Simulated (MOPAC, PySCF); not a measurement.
Stepwise substitution at one centre (In OCH3-N(CH3)2). Isolated molecules, 0 K electronic values unless said otherwise. One relaxed conformer stands for each flexible species; it need not be the lowest. Strings in code marks are SMILES.

Quantity: redistribution energy (mixed species minus the weighted end members), in kcal/mol. Semi-empirical values (MOPAC) are differences of heats of formation.

Level 1: BP86/6-31G* (LANL2DZ on In) // PBE0-D4/def2-SVP (PySCF)
Level 2: PBE/6-31G* (LANL2DZ on In) // PBE0-D4/def2-SVP (PySCF)
Level 3: frozen-core MP2/6-31G* (LANL2DZ on In) // PBE0-D4/def2-SVP (PySCF)
Level 4: PM6 // PBE0-D4/def2-SVP (MOPAC)

```
species                                                      level 1  level 2  level 3  level 4
-----------------------------------------------------------  -------  -------  -------  -------
1 of 3 OCH3 replaced by N(CH3)2: `[N]([In]([O]C)[O]C)(C)C`     -1.21    -1.27    -1.27    -0.75
2 of 3 OCH3 replaced by N(CH3)2: `C[N]([In]([O]C)[N](C)C)C`    -0.81    -0.91    -0.65    -0.97
```
